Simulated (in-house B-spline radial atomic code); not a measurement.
Radial electron density of Ra¹⁰⁺, [Xe] 4f14 5d10. All numbers are computed (scalar-relativistic (X2C) LC-wPBE, spin-polarised, spherical fractional occupations, exact exchange averaged over the configuration; Fermi nucleus of rms radius 5.7211 fm) with a B-spline radial code for spherical atoms, not measured.

One-electron X2C: radii and densities carry no picture-change correction, so inner-shell <1/r> comes out high (for 1s by about 2 % at Z = 33, 5 % at 54, 10 % at 75, 30 % at 118) and <r> low.

Columns: r (bohr), 4πr²n(r) (electrons per bohr), bar.

```
0.000227    4.872 #
0.000279    6.366 ##
0.000342    8.241 ##
0.000419    10.61 ###
0.000515    13.64 ####
0.000631    17.39 ####
0.000774     22.1 ######
 0.00095    27.92 #######
 0.00117    35.17 #########
 0.00143    43.56 ###########
 0.00175    53.49 ##############
 0.00215    65.12 #################
 0.00264    78.04 ####################
 0.00324    91.72 ########################
 0.00397    105.3 ###########################
 0.00487    117.6 ##############################
 0.00597    127.1 #################################
 0.00733    132.3 ##################################
 0.00899      132 ##################################
   0.011    126.5 #################################
  0.0135    117.9 ##############################
  0.0166    110.8 #############################
  0.0203    111.1 #############################
   0.025    122.9 ################################
  0.0306    143.7 #####################################
  0.0376    164.1 ##########################################
  0.0461    170.3 ############################################
  0.0565    157.7 #########################################
  0.0693    138.5 ####################################
   0.085    134.6 ###################################
   0.104    150.9 #######################################
   0.128    161.9 ##########################################
   0.157      141 ####################################
   0.193    105.5 ###########################
   0.236    96.73 #########################
    0.29    111.3 #############################
   0.355    107.6 ############################
   0.436    74.98 ###################
   0.535     44.9 ############
   0.656    34.66 #########
   0.805    31.02 ########
   0.987       22 ######
    1.21    10.87 ###
    1.48    3.651 #
    1.82   0.7494 
    2.23  0.09139 
    2.74 0.005377 
    3.36 0.0001391
```

On this grid the curve has 4 maxima, near 0.00733, 0.0461, 0.128, 0.29 bohr.

The 5d up radial function P(r) = rR(r), positive near the nucleus:

```csv
r (bohr),P
0.00487,0.00146
0.00733,0.004167
0.011,0.01156
0.0166,0.03122
0.025,0.07834
0.0376,0.1753
0.0565,0.3276
0.085,0.4514
0.128,0.3126
0.193,-0.2303
0.29,-0.6496
0.436,-0.1368
0.656,0.8982
0.987,1.141
1.48,0.5481
2.23,0.09342
3.36,0.003718
```

Cost: the calculation behind this took 3.4 s on one thread (processor not recorded).
